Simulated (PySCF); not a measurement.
A single-point calculation

La(CN)3 (singlet). PySCF 2.14.0, RKS PBE0, La def2-SVP with ECP46, C def2-SVP, N def2-SVP; non-relativistic Hamiltonian with scalar-relativistic core potentials where named; density fitting; no spin-orbit coupling. Purpose: singlet excitations, Tamm-Dancoff PBE0.

```python
mol = gto.M(atom='''
La     0.00000    -0.00000    -0.45170
C      2.40481     0.00000     0.16817
N      3.57384     0.00000     0.34205
C     -1.20240     2.08262     0.16817
N     -1.78692     3.09504     0.34205
C     -1.20240    -2.08262     0.16817
N     -1.78692    -3.09504     0.34205''',
    basis={'La': 'def2-SVP', 'C': 'def2-SVP', 'N': 'def2-SVP'},
    ecp={'La': 'def2-SVP'},
    charge=0, spin=0)
mf = dft.RKS(mol, xc='PBE0')
mf.grids.atom_grid = (50, 194)  # f atoms: unpruned, at least (60, 302)
mf = mf.density_fit()  # fitting sets: La def2-universal-JKFIT, C def2-universal-JKFIT, N def2-universal-JKFIT
mf.conv_tol = 1e-08; mf.max_cycle = 55
mf.kernel(dm0)  # dm0: converged density of the relaxed state
td = mf.TDA(); td.nstates = 8; td.kernel()
```

Run from Python with OMP_NUM_THREADS=2; the lines above give its settings. Where DIIS fails, smearing, a level shift and second-order steps follow.
It took 70 s on 2 threads of Arm Neoverse N1, on a shared host, from an already converged density.

(1) Where do the frontier levels lie, over both spins?

(2) What does the SCF print?

(3) What are the Mulliken charges and spins?

(4) Which singlet excitations follow (Tamm-Dancoff, 8 states)?

The geometry was relaxed with BP86 (La def2-SVP with ECP46, C def2-SVP, N def2-SVP).

Answers

(1) HOMO -9.56 eV, LUMO -3.63 eV. 

(2) 
```
init E= -309.584086699012
cycle= 1 E= -309.587743260726  delta_E= -0.00366  |g|= 0.0373  |ddm|= 0.353
cycle= 2 E= -309.586493535122  delta_E= 0.00125  |g|= 0.0819  |ddm|= 0.137
cycle= 3 E= -309.58821384786  delta_E= -0.00172  |g|= 0.0143  |ddm|= 0.0661
cycle= 4 E= -309.588262807204  delta_E= -4.9e-05  |g|= 0.00302  |ddm|= 0.0214
cycle= 5 E= -309.588265480479  delta_E= -2.67e-06  |g|= 0.000321  |ddm|= 0.00341
cycle= 6 E= -309.588265518503  delta_E= -3.8e-08  |g|= 4.03e-05  |ddm|= 0.000723
cycle= 7 E= -309.58826551894  delta_E= -4.36e-10  |g|= 1.13e-05  |ddm|= 6.05e-05
Extra cycle  E= -309.58826551882  delta_E= 1.2e-10  |g|= 2.57e-05  |ddm|= 2.86e-05
converged SCF energy = -309.58826551882
```

(3) 
```
atom  charge (e)  spin (e)
 La1       1.405     0.000
  C2      -0.364     0.000
  N3      -0.104     0.000
  C4      -0.364     0.000
  N5      -0.104     0.000
  C6      -0.364     0.000
  N7      -0.104     0.000
```

(4) 
```json
{"state": "1", "eV": "4.79", "oscillator strength": "0.0016"}
{"state": "2", "eV": "4.79", "oscillator strength": "0.0016"}
{"state": "3", "eV": "4.85", "oscillator strength": "0.0001"}
{"state": "4", "eV": "4.85", "oscillator strength": "0.0001"}
{"state": "5", "eV": "4.85", "oscillator strength": "0.0000"}
{"state": "6", "eV": "4.91", "oscillator strength": "0.0001"}
{"state": "7", "eV": "4.95", "oscillator strength": "0.0026"}
{"state": "8", "eV": "4.98", "oscillator strength": "0.0000"}
```
Functionals without range separation put charge-transfer states too low; the basis has no diffuse functions.
